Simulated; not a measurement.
Results of a calculation; reference values are marked as such.
Task: These are the eigenvalues of the occupied orbitals of an atom or ion with whole-number occupations (hartree). Level of theory: scalar-relativistic Kohn-Sham, BLYP, spin-polarised, spherical densities, finite nucleus; Fermi nuclear charge, rms radius of each element as measured or else 0.836 A^(1/3) + 0.57 fm (a radial shooting solver on a logarithmic mesh with Libxc functionals).

orbital  eigenvalue
1s up     -4648.621
1s down   -4648.602
2s up     -911.7675
2s down   -911.7564
2p up     -756.3417
2p down   -756.3311
3s up     -260.7422
3s down   -260.7312
3p up     -217.8543
3p down   -217.8434
3d up     -182.4876
3d down   -182.4768
4s up     -94.55258
4s down   -94.53199
4p up     -80.36426
4p down   -80.33938
4d up     -66.77775
4d down   -66.74805
4f up     -52.75261
4f down   -52.72262
5s up     -46.35579

Which element is it, and in what charge state? The configuration may be excited. Open shells, if any, are filled with parallel spins first.

Result: Z = 95, americium, charge +34: Am34+ in [Kr] 4d10 4f14 5s1. The list shows which subshells hold electrons but not how many an open one holds; the 1s level, -4648.6 hartree, gives Z - s = 96.4 by -(Z - s)^2/2, which with screening and relativity narrows Z to a few neighbours, and the depths of the outer levels then fix element, charge and occupations together.

The calculation behind this took 0.32 s (wall time) on one thread (processor not recorded).
